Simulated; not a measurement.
Species: Ac LXIII. Configuration: [Ar] 3d9 (the NIST ground configuration). Calculated with a radial shooting solver on a logarithmic mesh with Libxc functionals: non-relativistic Kohn-Sham, LB94 model potential, spin-polarised, spherical densities, point nucleus; open shells are filled with parallel spins first (spin-orbit coupling, left out, can overturn this in heavy ions); relativity is left out, which matters for an element this heavy.

Unscreened Slater integrals over Kohn-Sham orbitals (eV). They are taken over the spin-up orbitals.

integral    value
F0(3d,3d)  174.42
F2(3d,3d)  90.266
F4(3d,3d)  58.409
F0(3d,3p)  158.79
F2(3d,3p)  75.755
G1(3d,3p)  78.215
G3(3d,3p)  52.971
F0(3d,3s)  153.18
G2(3d,3s)  55.066
F0(3p,3p)  149.64
F2(3p,3p)  75.516
F0(3p,3s)  145.03
G1(3p,3s)  92.494
F0(3s,3s)  141.31

Derived for the open shells (J is the average intra-shell exchange parameter used in DFT+U). 3d: Racah B = F2/49 - 5 F4/441 = 1.180 eV, C = 35 F4/441 = 4.636 eV, C/B = 3.93, F4/F2 = 0.647, J = (F2 + F4)/14 = 10.62 eV.

Run time: the calculation behind this took 0.11 s of wall time on one thread (processor not recorded).
